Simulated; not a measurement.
**Reading a saddle point**

A first-order saddle point of CH₇BClN, closed shell, PBE0-D4/def2-TZVP, with one imaginary mode of 1014i cm⁻¹:

```
11
angstrom
B -1.1374 -0.6459 0.1135
Cl 0.6595 -2.4082 0.5675
H -1.3255 -0.8804 -1.0368
H -1.8973 -0.9331 0.9815
H 0.5962 -0.8800 0.6514
N -0.0258 0.2677 0.4552
C 0.6699 1.0428 -0.5676
H -0.0993 0.7437 1.3447
H 0.0720 1.8924 -0.9037
H 1.6237 1.4074 -0.1848
H 0.8639 0.3935 -1.4208
```

Computed with an electronic-structure code (basis: def2-TZVPP and def2-QZVPP); correlated methods freeze the cores. Extrapolation: Hartree–Fock as exp(−7.88 √X), correlation as X^−2.97.

(1) Which contacts change along the imaginary mode, and what lies on either side? (A judgement: the text doesn't fix the answer.)

(2) Which side is lower, and how far does the saddle lie above each? (To be estimated.)

The T1 diagnostic stays at or below 0.012.

Answers

(1) Computed: The step is BH₂Cl ([BH2][Cl]) + CH₅N ([CH3][NH2]) → CH₆BN ([BH2][NH][CH3]) + HCl, with the molecules in contact on both sides. Shortening one way: B1–N6, Cl2–H5; lengthening the same way: B1–Cl2, H5–N6.
```csv
pair,one side (Å),saddle (Å),other side (Å)
B1–N6,1.62,1.48,1.39
Cl2–H5,2.81,1.53,1.29
B1–Cl2,1.86,2.56,3.82
H5–N6,1.02,1.32,2.12
```

(2) The calculation gives: The side with B1–Cl2, H5–N6 short is lower by 16.88 kcal/mol; the saddle lies 33.97 kcal/mol above it and 17.10 kcal/mol above the other (CCSD(T) at an estimated basis limit (MP2 extrapolated from triple and quadruple zeta, plus CCSD(T) − MP2 in triple zeta); electronic energies).

The step is the kind of exchange with an N–H group that builds nitride films in atomic layer and chemical vapour deposition.

Labels in which every atom is bracketed show which atoms are joined, not bond orders.

For scale, one of the runs: CCSD(T)/def2-TZVPP, 233 basis functions, launched by `dft run in.yaml --threads 4 --pin off --events-out ev --progress --plain --max-ram 9574MiB`. Hardware: 4 CPU threads of an Arm Neoverse V1, shared host. Wall time 92 s; peak host memory 4.2 GiB.
